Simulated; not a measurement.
Reaction (atomization): `NC(N)([SiH3])S` → C• + 8 H• + 2 N• + S• + Si•

Program: an electronic-structure code. Geometries: PBE0-D4/def2-TZVP. ΔE: electronic, gas phase. CBS: MP2 limit from def2 TZ/QZ plus the TZ coupled-cluster correction, frozen cores. This one scheme is used for every species, atoms too. DFT in def2-TZVPP. B3LYP here is the variant with VWN-RPA as its local correlation; programs differ in this. No spin–orbit coupling; open shells (•) take unrestricted orbitals. Spin–orbit coupling would lower the free atoms: a little for C, S, Si. One conformer a species, not always the lowest.

What is ΔE at CCSD(T)/CBS? (Best estimate.)

Computed: +1018.9 kcal/mol.

What do these levels give: PBE-D4, r2SCAN-D4, PBE0-D4, B3LYP-D4, ωB97X-V, B2PLYP, r2SCAN, B3LYP, CCSD/def2-TZVPP, CCSD(T)/def2-TZVPP, HF/def2-QZVPP, CCSD/CBS(def2)? (Best estimate.)

The program gave: PBE-D4 1039.5, r2SCAN-D4 1015.7, PBE0-D4 1018.3, B3LYP-D4 1022.1, ωB97X-V 1026.2, B2PLYP 1004.1, r2SCAN 1013.8, B3LYP 1009.4, CCSD/def2-TZVPP 968.2, CCSD(T)/def2-TZVPP 985.4, HF/def2-QZVPP 691.3, CCSD/CBS(def2) 1001.7 kcal/mol.

Largest T1 diagnostic among the species: 0.012.

In def2-TZVPP, CCSD(T) changes the Hartree–Fock value by +295.9 kcal/mol (the triples alone add +17.2 kcal/mol) and MP2 changes it by +303.8 kcal/mol; breaking electron pairs costs correlation energy, which Hartree–Fock lacks. The D4 term adds +12.7 kcal/mol with B3LYP and +6.6 kcal/mol with PBE0; it sums over pairs of atoms, weighted by their polarisabilities, and B3LYP, whose exchange is more repulsive, gets the larger term. From PBE to PBE0 (25 % exact exchange), in def2-TZVPP and without D4, ΔE moves by −20.0 kcal/mol: exact exchange takes away binding that semilocal exchange gives to molecules.

For atomizations the MP2-based limit and the directly extrapolated one differ by several kJ/mol either way, and by 10 to 25 for some Ge, Se and Sn compounds, so smaller differences from it don't rank the levels.

Wall times of runs on species here (13 atoms): PBE-D4/def2-TZVPP single point, 3.5 s; PBE0-D4/def2-TZVPP single point, 4.3 s; r2SCAN-D4/def2-TZVPP single point, 7 s; wB97X-V/def2-TZVPP single point, 11 s; MP2/def2-QZVPP single point, 44 s; CCSD(T)/def2-TZVPP single point, 5.2 min. They ran on 4 threads of Arm Neoverse V1. The hosts were shared, so the times are rough. The program was a development build.
